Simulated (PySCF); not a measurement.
Geometries of 3 isomers of C2H8BN, from PySCF, PBE0-D3(BJ)/def2-SVP geometry optimisation, gas phase. One conformer each, no zero-point energy, no frequencies.

Task: Which isomer lies lowest at this level?
A.
```xyz
12
angstrom
B     -0.537    1.213   -0.130
N      0.205    0.199   -0.727
C      1.647    0.128   -0.659
C     -0.392   -0.884   -1.472
H     -1.742    1.198   -0.233
H      0.043    2.084    0.479
H      1.977   -0.812   -0.181
H      2.038    0.972   -0.077
H      2.095    0.158   -1.668
H     -1.484   -0.777   -1.483
H     -0.029   -0.898   -2.515
H     -0.140   -1.862   -1.024
```
B.
```xyz
12
angstrom
C      2.338    0.253   -0.020
B      0.849    0.119    0.473
N     -0.234    0.222   -0.398
C     -1.633    0.126   -0.068
H      2.446    0.434   -1.102
H      2.844    1.075    0.515
H      2.907   -0.659    0.231
H      0.595   -0.081    1.646
H     -0.052    0.391   -1.382
H     -2.132   -0.692   -0.615
H     -1.740   -0.073    1.007
H     -2.178    1.059   -0.295
```
C.
```xyz
12
angstrom
C     -1.680   -0.036   -0.068
C     -0.307   -0.627    0.252
B      0.881    0.116   -0.476
N      1.989    0.609    0.209
H     -1.868   -0.027   -1.153
H     -2.498   -0.602    0.405
H     -1.763    1.007    0.280
H     -0.284   -1.679   -0.091
H     -0.151   -0.664    1.345
H      0.857    0.279   -1.681
H      2.762    1.074   -0.247
H      2.099    0.525    1.212
```

Result: C. That is `CCBN` (C2H8BN), 3.3 kcal/mol below the next.

```tsv
SMILES	atoms numbered as above	E (Eh)	relative (kcal/mol)	relative (kJ/mol)	dipole (D)
CCBN	[CH3:1][CH2:2][BH:3][NH2:4]	-160.36455	0.0	0.0	1.86
CBNC	[CH3:1][BH:2][NH:3][CH3:4]	-160.35932	3.3	13.7	1.73
BN(C)C	[BH2:1][N:2]([CH3:3])[CH3:4]	-160.33450	18.9	78.9	2.13
```

As drawn, the lowest has an N–H bond, which the highest lacks.

Run times: 3 timed runs behind this (PBE0-D3(BJ)/def2-SVP geometry optimisation; inputs of 12 atoms) took 8.5 to 44 s of wall time each, on one thread of various Arm Neoverse and Intel Xeon processors. The hosts were shared, so the times are rough.
